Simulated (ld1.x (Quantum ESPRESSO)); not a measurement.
# LDA (PZ) TM dataset for Tb (Z = 65), fully relativistic all-electron reference.

ld1.x (Quantum ESPRESSO) 7.5 was run on this input:

```
&input
   title='Tb', zed=65., rel=2, dft='PZ', iswitch=3,
   config='[Xe] 4f9 5d0 6s2 6p0', rel_dist='average',
   nld=7, rlderiv=4.55, eminld=-2.0, emaxld=5.0, deld=0.02
 /
 &inputp
   pseudotype=2, tm=.true., lloc=2,
   nlcc=.true., new_core_ps=.true., rcore=1.15,
   file_pseudopw='Tb.UPF', file_wfcaegen='ae.wfc', file_wfcncgen='nc.wfc', file_beta='beta', file_chi='chi'
 /
4
6S  1  0   2.00   0.00  2.85  2.85  0.0
6P  2  1   0.00   0.00  4.20  4.20  0.0
4F  4  3   9.00   0.00  1.25  1.25  0.0
5D  3  2   0.00   0.00  3.65  3.65  0.0
 &test
   configts(1)='4f9 5d0 6s2 6p0'
 /
```

Command:

```bash
ld1.x < Tb.in > Tb.out
```

Resulting log (shortened: banner, matrices, multipoles, cross overlaps and the repeated all-electron block are left out):

```
Program LD1 v.7.5
 classical turning point too close to mesh           4           3           3
 classical turning point too close to mesh           4           3          -4
 classical turning point too close to mesh           5           2           2
 classical turning point too close to mesh           5           2          -3
     --------------------------- All-electron run ----------------------------

     Tb
     dirac relativistic calculation

     atomic number is 65.00
     dft =PZ   lsd =0 sic =0 latt =0  beta=0.20 tr2=1.0E-14
     Exchange-correlation= PZ
                           (   1   1   0   0   0   0   0)
     mesh =1263 r(mesh) =  99.54529 a.u. xmin = -7.00 dx = 0.01250
     1 Ry =  13.60569312 eV, c = 137.03599908

     n l j   nl                  e(Ry)          e(Ha)          e(eV)
     Spin orbit split results
     1 0 0.5 1S 1( 2.00)     -3804.1134     -1902.0567    -51757.6000
     2 0 0.5 2S 1( 2.00)      -630.3560      -315.1780     -8576.4304
     2 1 0.5 2P 1( 2.00)      -599.2269      -299.6134     -8152.8972
     2 1 1.5 2P 1( 4.00)      -544.4156      -272.2078     -7407.1510
     3 0 0.5 3S 1( 2.00)      -139.7678       -69.8839     -1901.6373
     3 1 0.5 3P 1( 2.00)      -126.2088       -63.1044     -1717.1581
     3 1 1.5 3P 1( 4.00)      -114.8984       -57.4492     -1563.2721
     4 0 0.5 4S 1( 2.00)       -27.6409       -13.8205      -376.0740
     4 1 0.5 4P 1( 2.00)       -22.3312       -11.1656      -303.8311
     4 1 1.5 4P 1( 4.00)       -19.7995        -9.8998      -269.3864
     3 2 1.5 3D 1( 4.00)       -91.4658       -45.7329     -1244.4557
     3 2 2.5 3D 1( 6.00)       -88.9958       -44.4979     -1210.8495
     5 0 0.5 5S 1( 2.00)        -3.4940        -1.7470       -47.5387
     5 1 0.5 5P 1( 2.00)        -2.0633        -1.0317       -28.0727
     5 1 1.5 5P 1( 4.00)        -1.7383        -0.8691       -23.6506
     4 2 1.5 4D 1( 4.00)       -11.0429        -5.5215      -150.2467
     4 2 2.5 4D 1( 6.00)       -10.5857        -5.2929      -144.0260
     4 3 2.5 4F 1( 3.86)        -0.2701        -0.1351        -3.6753
     4 3 3.5 4F 1( 5.14)        -0.2123        -0.1061        -2.8885
     5 2 1.5 5D 1( 0.00)        -0.1167        -0.0583        -1.5873
     5 2 2.5 5D 1( 0.00)        -0.1025        -0.0512        -1.3942
     6 0 0.5 6S 1( 2.00)        -0.2835        -0.1418        -3.8574
     6 1 0.5 6P 1( 0.00)        -0.1017        -0.0509        -1.3843
     6 1 1.5 6P 1( 0.00)        -0.0852        -0.0426        -1.1587
     Averaged results
     1 0     1S 1( 2.00)     -3804.1134     -1902.0567    -51757.6000
     2 0     2S 1( 2.00)      -630.3560      -315.1780     -8576.4304
     2 1     2P 1( 6.00)      -562.6860      -281.3430     -7655.7331
     3 0     3S 1( 2.00)      -139.7678       -69.8839     -1901.6373
     3 1     3P 1( 6.00)      -118.6685       -59.3343     -1614.5674
     4 0     4S 1( 2.00)       -27.6409       -13.8205      -376.0740
     4 1     4P 1( 6.00)       -20.6434       -10.3217      -280.8679
     3 2     3D 1(10.00)       -89.9838       -44.9919     -1224.2920
     5 0     5S 1( 2.00)        -3.4940        -1.7470       -47.5387
     5 1     5P 1( 6.00)        -1.8466        -0.9233       -25.1246
     4 2     4D 1(10.00)       -10.7686        -5.3843      -146.5143
     4 3     4F 1( 9.00)        -0.2371        -0.1185        -3.2257
     5 2     5D 1( 0.00)        -0.1081        -0.0541        -1.4715
     6 0     6S 1( 2.00)        -0.2835        -0.1418        -3.8574
     6 1     6P 1( 0.00)        -0.0907        -0.0453        -1.2339

     final scf error:  5.9E-15 reached in  32 iterations

     Etot =  -23422.266462 Ry,  -11711.133231 Ha, -318676.169724 eV

     Ekin =   25613.600930 Ry,   12806.800465 Ha,  348490.794027 eV
     Encl =  -57678.383422 Ry,  -28839.191711 Ha, -784754.384677 eV
     Eh   =    9141.362109 Ry,    4570.681055 Ha,  124374.567586 eV
     Exc  =    -498.846079 Ry,    -249.423039 Ha,   -6787.146660 eV

     normalization and overlap integrals

     s(1S/1S) =  1.000000  <r> =   0.0215  <r2> =    0.0006  r(max) =   0.0136
     s(2S/2S) =  1.000000  <r> =   0.0910  <r2> =    0.0098  r(max) =   0.0772
     s(2P/2P) =  1.000000  <r> =   0.0759  <r2> =    0.0071  r(max) =   0.0586
     s(2P/2P) =  1.000000  <r> =   0.0829  <r2> =    0.0084  r(max) =   0.0648
     s(3S/3S) =  1.000000  <r> =   0.2392  <r2> =    0.0655  r(max) =   0.2205
     s(3P/3P) =  1.000000  <r> =   0.2288  <r2> =    0.0609  r(max) =   0.2071
     s(3P/3P) =  1.000000  <r> =   0.2420  <r2> =    0.0679  r(max) =   0.2205
     s(4S/4S) =  1.000000  <r> =   0.5417  <r2> =    0.3316  r(max) =   0.5031
     s(4P/4P) =  1.000000  <r> =   0.5528  <r2> =    0.3482  r(max) =   0.5095
     s(4P/4P) =  1.000000  <r> =   0.5833  <r2> =    0.3874  r(max) =   0.5356
     s(3D/3D) =  1.000000  <r> =   0.2142  <r2> =    0.0540  r(max) =   0.1739
     s(3D/3D) =  1.000000  <r> =   0.2183  <r2> =    0.0559  r(max) =   0.1783
     s(5S/5S) =  1.000000  <r> =   1.3267  <r2> =    1.9847  r(max) =   1.1772
     s(5P/5P) =  1.000000  <r> =   1.5018  <r2> =    2.5722  r(max) =   1.2848
     s(5P/5P) =  1.000000  <r> =   1.6100  <r2> =    2.9607  r(max) =   1.3677
     s(4D/4D) =  1.000000  <r> =   0.6178  <r2> =    0.4436  r(max) =   0.5423
     s(4D/4D) =  1.000000  <r> =   0.6287  <r2> =    0.4592  r(max) =   0.5491
     s(4F/4F) =  1.000000  <r> =   0.8980  <r2> =    1.1256  r(max) =   0.5491
     s(4F/4F) =  1.000000  <r> =   0.9206  <r2> =    1.2007  r(max) =   0.5561
     s(5D/5D) =  1.000000  <r> =   3.2762  <r2> =   13.6835  r(max) =   2.0920
     s(5D/5D) =  1.000000  <r> =   3.4362  <r2> =   15.0889  r(max) =   2.1719
     s(6S/6S) =  1.000000  <r> =   4.1053  <r2> =   19.2065  r(max) =   3.4491
     s(6P/6P) =  1.000000  <r> =   5.5827  <r2> =   35.9391  r(max) =   4.5980
     s(6P/6P) =  1.000000  <r> =   5.9716  <r2> =   41.1021  r(max) =   4.8945

     ------------------------ End of All-electron run ------------------------

     --------------------- Generating NC pseudopotential ---------------------

      Generating local pot.: lloc=2, j= 1.50, matching radius rcloc =   3.6500

      Generating local pot.: lloc=2, j= 2.50, matching radius rcloc =   3.6500

      Computing core charge for nlcc:

       r > 1.16 : true rho core
      Core charge pseudized with two Bessel functions
      Integrated core pseudo-charge :  15.05

     Fully relativistic calculation: |psi|^2

     Wfc 6S LC norm =  0.99997279 SC norm =  0.00002639 missing  0.00000081

     Wfc 6P LC norm =  0.99998610 SC norm =  0.00001383 missing  0.00000008

     Wfc 6P LC norm =  0.99998772 SC norm =  0.00001066 missing  0.00000162

     Wfc 4F LC norm =  0.99946278 SC norm =  0.00053722 missing  0.00000000

     Wfc 4F LC norm =  0.99947655 SC norm =  0.00052343 missing  0.00000002

      Wfc   6S  rcut= 2.859  Using Troullier-Martins method

      Wfc   6P  rcut= 4.160  Using Troullier-Martins method

      Wfc   6P  rcut= 4.160  Using Troullier-Martins method

      Wfc   4F  rcut= 1.253  Using Troullier-Martins method

      Wfc   4F  rcut= 1.253  Using Troullier-Martins method

     ------------------- End of pseudopotential generation -------------------

 classical turning point too close to mesh           4           3           3
 classical turning point too close to mesh           4           3          -4
 classical turning point too close to mesh           5           2           2
 classical turning point too close to mesh           5           2          -3
     Computing logarithmic derivative in   4.56940

       Warning: n=4, l=3 expected 0 nodes, found 1
       Setting wfc to zero for this iteration
       (This warning will only be printed once per wavefunction)

     Computing logarithmic derivative in   4.56940
     Computing the partial wave expansion
     R is outside the sphere for l=    0 j= 0.50
     R is outside the sphere for l=    1 j= 0.50
     R is outside the sphere for l=    1 j= 1.50
       no projector for channel:   2
       no projector for channel:   2
     R is outside the sphere for l=    3 j= 2.50
     R is outside the sphere for l=    3 j= 3.50

     ---------------------- Testing the pseudopotential ----------------------

     Tb
     dirac relativistic calculation

     atomic number is 65.00   valence charge is 11.00
     dft =PZ   lsd =0 sic =0 latt =0  beta=0.20 tr2=1.0E-14
     mesh =1263 r(mesh) =  99.54529 xmin = -7.00 dx = 0.01250

     n l  j  nl             e AE (Ry)       e PS (Ry)    De AE-PS (Ry)
     4 3 2.5 4F   1( 3.86)       -0.27013       -0.27008       -0.00005
     4 3 3.5 4F   1( 5.14)       -0.21230       -0.21231        0.00002
     3 2 1.5 5D   1( 0.00)       -0.11666       -0.10793       -0.00873  !
     3 2 2.5 5D   1( 0.00)       -0.10247       -0.10793        0.00546  !
     1 0 0.5 6S   1( 2.00)       -0.28351       -0.28351       -0.00000
     2 1 0.5 6P   1( 0.00)       -0.10175       -0.10175       -0.00000
     2 1 1.5 6P   1( 0.00)       -0.08516       -0.08516       -0.00000

     eps = 6.0E-15  iter = 13

     Etot =  -23422.266462 Ry,  -11711.133231 Ha, -318676.169724 eV
     Etotps =  -114.888945 Ry,     -57.444472 Ha,   -1563.143725 eV

     Ekin =     264.097548 Ry,     132.048774 Ha,    3593.230189 eV
     Encl =    -203.870109 Ry,    -101.935054 Ha,   -2773.794139 eV
     Ehrt =      91.872980 Ry,      45.936490 Ha,    1249.995579 eV
     Ecxc =     -45.706045 Ry,     -22.853023 Ha,    -621.862425 eV
     (Ecc =     -22.466997 Ry,     -11.233499 Ha,    -305.679073 eV)
     Epseu=    -221.283319 Ry,    -110.641659 Ha,   -3010.712930 eV

     ---------------------- End of pseudopotential test ----------------------
```

Note: ghost state, extra bound levels that the all-electron valence spectrum of the same l lacks: s at -12.6 eV. A true bound ghost makes a file unfit for plane-wave use.

Generation and configuration tests took about 2.9 s on one core of a shared server CPU.

Transferability test of the new file with ld1.x, input:

```
&input
   title='Tb', zed=65., rel=2, dft='PZ', iswitch=2,
   config='[Xe] 4f9 5d0 6s2 6p0', rel_dist='average'
 /
 &test
   file_pseudo='Tb.UPF', nconf=8,
   configts(1)='4f9 5d0 6s2 6p0',
   configts(2)='4f9 5d0 6s1 6p0',
   configts(3)='4f9 5d0 6s0 6p0',
   configts(4)='4f8 5d0 6s0 6p0',
   configts(5)='4f9 5d1 6s1 6p0',
   configts(6)='4f9 5d0 6s1.5 6p0',
   configts(7)='4f9 5d1 6s0 6p0',
   configts(8)='4f9 5d0.5 6s1.5 6p0'
 /
```

```bash
ld1.x < Tb.test.in > Tb.test.out
```

Pseudopotential blocks of its output, shortened (energy terms left out; the distinct warnings before each block abridged to one line each):

```
     Warning: n=4, l=3 expected 0 nodes, found 1
     ---------------------- Testing the pseudopotential ----------------------

     n l  j  nl             e AE (Ry)       e PS (Ry)    De AE-PS (Ry)
     4 3 2.5 4F   1( 3.86)       -0.27013       -0.27008       -0.00005
     4 3 3.5 4F   1( 5.14)       -0.21230       -0.21231        0.00002
     3 2 1.5 5D   1( 0.00)       -0.11666       -0.10793       -0.00873  !
     3 2 2.5 5D   1( 0.00)       -0.10247       -0.10793        0.00546  !
     1 0 0.5 6S   1( 2.00)       -0.28351       -0.28351       -0.00000
     2 1 0.5 6P   1( 0.00)       -0.10175       -0.10175       -0.00000
     2 1 1.5 6P   1( 0.00)       -0.08516       -0.08516       -0.00000

     eps = 3.8E-15  iter = 11

     Etot =  -23422.266462 Ry,  -11711.133231 Ha, -318676.169724 eV
     Etotps =  -114.888944 Ry,     -57.444472 Ha,   -1563.143716 eV

     ---------------------- End of pseudopotential test ----------------------

          ---------------------- Testing the pseudopotential ----------------------

     n l  j  nl             e AE (Ry)       e PS (Ry)    De AE-PS (Ry)
     4 3 2.5 4F   1( 3.86)       -0.74249       -0.74510        0.00261
     4 3 3.5 4F   1( 5.14)       -0.68454       -0.68726        0.00272
     3 2 1.5 5D   1( 0.00)       -0.54207       -0.53344       -0.00863  !
     3 2 2.5 5D   1( 0.00)       -0.52309       -0.53344        0.01035  !
     1 0 0.5 6S   1( 1.00)       -0.66208       -0.66392        0.00184
     2 1 0.5 6P   1( 0.00)       -0.42814       -0.43035        0.00221
     2 1 1.5 6P   1( 0.00)       -0.39877       -0.40492        0.00615  !

     eps = 1.0E-15  iter = 11

     Etot =  -23421.797622 Ry,  -11710.898811 Ha, -318669.790831 eV
     Etotps =  -114.419379 Ry,     -57.209689 Ha,   -1556.754957 eV
     dEtot_ae =       0.468840 Ry
     dEtot_ps =       0.469565 Ry,   Delta E=      -0.000725 Ry

     ---------------------- End of pseudopotential test ----------------------

          Warning: n=1, l=0 expected 0 nodes, found 1
     Warning: n=2, l=1 expected 0 nodes, found 1
     ---------------------- Testing the pseudopotential ----------------------

     n l  j  nl             e AE (Ry)       e PS (Ry)    De AE-PS (Ry)
     4 3 2.5 4F   1( 3.86)       -1.28999       -1.29673        0.00674  !
     4 3 3.5 4F   1( 5.14)       -1.23185       -1.23878        0.00693  !
     3 2 1.5 5D   1( 0.00)       -1.02566       -1.02165       -0.00401
     3 2 2.5 5D   1( 0.00)       -1.00163       -1.02165        0.02002  !
     1 0 0.5 6S   1( 0.00)       -1.05388       -1.06349        0.00960  !
     2 1 0.5 6P   1( 0.00)       -0.76051       -0.78956        0.02905  !
     2 1 1.5 6P   1( 0.00)       -0.71594       -0.87219        0.15624  !

     eps = 7.8E-15  iter =  9

     Etot =  -23420.935280 Ry,  -11710.467640 Ha, -318658.058073 eV
     Etotps =  -113.552695 Ry,     -56.776348 Ha,   -1544.963128 eV
     dEtot_ae =       1.331182 Ry
     dEtot_ps =       1.336249 Ry,   Delta E=      -0.005067 Ry

     ---------------------- End of pseudopotential test ----------------------

          ---------------------- Testing the pseudopotential ----------------------

     n l  j  nl             e AE (Ry)       e PS (Ry)    De AE-PS (Ry)
     4 3 2.5 4F   1( 3.43)       -2.57228       -2.80359        0.23131  !
     4 3 3.5 4F   1( 4.57)       -2.50945       -2.73945        0.23000  !
     3 2 1.5 5D   1( 0.00)       -1.85563       -1.89458        0.03895  !
     3 2 2.5 5D   1( 0.00)       -1.82094       -1.89458        0.07364  !
     1 0 0.5 6S   1( 0.00)       -1.67561       -1.67561        0.00000
     2 1 0.5 6P   1( 0.00)       -1.30596       -1.30596        0.00000
     2 1 1.5 6P   1( 0.00)       -1.23965       -1.23965        0.00000

     eps = 4.0E-16  iter =  7

     Etot =  -23419.057572 Ry,  -11709.528786 Ha, -318632.510550 eV
     Etotps =  -111.567333 Ry,     -55.783667 Ha,   -1517.950898 eV
     dEtot_ae =       3.208890 Ry
     dEtot_ps =       3.321611 Ry,   Delta E=      -0.112721 Ry

     ---------------------- End of pseudopotential test ----------------------

          ---------------------- Testing the pseudopotential ----------------------

     n l  j  nl             e AE (Ry)       e PS (Ry)    De AE-PS (Ry)
     4 3 2.5 4F   1( 3.86)       -0.20881       -0.19901       -0.00979  !
     4 3 3.5 4F   1( 5.14)       -0.15106       -0.14140       -0.00966  !
     3 2 1.5 5D   1( 0.40)       -0.08626       -0.07817       -0.00809  !
     3 2 2.5 5D   1( 0.60)       -0.07437       -0.07817        0.00381
     1 0 0.5 6S   1( 1.00)       -0.26614       -0.26631        0.00017
     2 1 0.5 6P   1( 0.00)       -0.09643       -0.09732        0.00089
     2 1 1.5 6P   1( 0.00)       -0.08221       -0.08328        0.00107

     eps = 6.0E-15  iter = 15

     Etot =  -23422.084403 Ry,  -11711.042201 Ha, -318673.692688 eV
     Etotps =  -114.706095 Ry,     -57.353048 Ha,   -1560.655929 eV
     dEtot_ae =       0.182059 Ry
     dEtot_ps =       0.182849 Ry,   Delta E=      -0.000790 Ry

     ---------------------- End of pseudopotential test ----------------------

          ---------------------- Testing the pseudopotential ----------------------

     n l  j  nl             e AE (Ry)       e PS (Ry)    De AE-PS (Ry)
     4 3 2.5 4F   1( 3.86)       -0.49529       -0.49645        0.00115
     4 3 3.5 4F   1( 5.14)       -0.43741       -0.43865        0.00124
     3 2 1.5 5D   1( 0.00)       -0.31949       -0.31038       -0.00911  !
     3 2 2.5 5D   1( 0.00)       -0.30278       -0.31038        0.00760  !
     1 0 0.5 6S   1( 1.50)       -0.46686       -0.46751        0.00065
     2 1 0.5 6P   1( 0.00)       -0.25834       -0.25876        0.00042
     2 1 1.5 6P   1( 0.00)       -0.23530       -0.23599        0.00068

     eps = 1.7E-15  iter = 12

     Etot =  -23422.079456 Ry,  -11711.039728 Ha, -318673.625381 eV
     Etotps =  -114.701801 Ry,     -57.350900 Ha,   -1560.597503 eV
     dEtot_ae =       0.187006 Ry
     dEtot_ps =       0.187143 Ry,   Delta E=      -0.000137 Ry

     ---------------------- End of pseudopotential test ----------------------

          ---------------------- Testing the pseudopotential ----------------------

     n l  j  nl             e AE (Ry)       e PS (Ry)    De AE-PS (Ry)
     4 3 2.5 4F   1( 3.86)       -0.61972       -0.60603       -0.01369  !
     4 3 3.5 4F   1( 5.14)       -0.56191       -0.54841       -0.01350  !
     3 2 1.5 5D   1( 0.40)       -0.45873       -0.44832       -0.01041  !
     3 2 2.5 5D   1( 0.60)       -0.44193       -0.44832        0.00639  !
     1 0 0.5 6S   1( 0.00)       -0.60379       -0.60506        0.00127
     2 1 0.5 6P   1( 0.00)       -0.38283       -0.38498        0.00215
     2 1 1.5 6P   1( 0.00)       -0.35658       -0.35944        0.00287

     eps = 5.6E-15  iter = 11

     Etot =  -23421.653484 Ry,  -11710.826742 Ha, -318667.829736 eV
     Etotps =  -114.274706 Ry,     -57.137353 Ha,   -1554.786577 eV
     dEtot_ae =       0.612978 Ry
     dEtot_ps =       0.614238 Ry,   Delta E=      -0.001261 Ry

     ---------------------- End of pseudopotential test ----------------------

          BEWARE! Errors in PS-KS equations
     ---------------------- Testing the pseudopotential ----------------------

     n l  j  nl             e AE (Ry)       e PS (Ry)    De AE-PS (Ry)
     4 3 2.5 4F   1( 3.86)       -0.23390       -0.22780       -0.00610  !
     4 3 3.5 4F   1( 5.14)       -0.17611       -0.17012       -0.00599  !
     3 2 1.5 5D   1( 0.20)       -0.09770       -0.08898       -0.00872  !
     3 2 2.5 5D   1( 0.30)       -0.08478       -0.08898        0.00420
     1 0 0.5 6S   1( 1.50)       -0.27243       -0.27233       -0.00010
     2 1 0.5 6P   1( 0.00)       -0.09732       -0.09769        0.00037
     2 1 1.5 6P   1( 0.00)       -0.08203       -0.08252        0.00048

     eps = 6.4E-15  iter = 15

     Etot =  -23422.176870 Ry,  -11711.088435 Ha, -318674.950765 eV
     Etotps =  -114.799068 Ry,     -57.399534 Ha,   -1561.920891 eV
     dEtot_ae =       0.089592 Ry
     dEtot_ps =       0.089876 Ry,   Delta E=      -0.000284 Ry

     ---------------------- End of pseudopotential test ----------------------
```
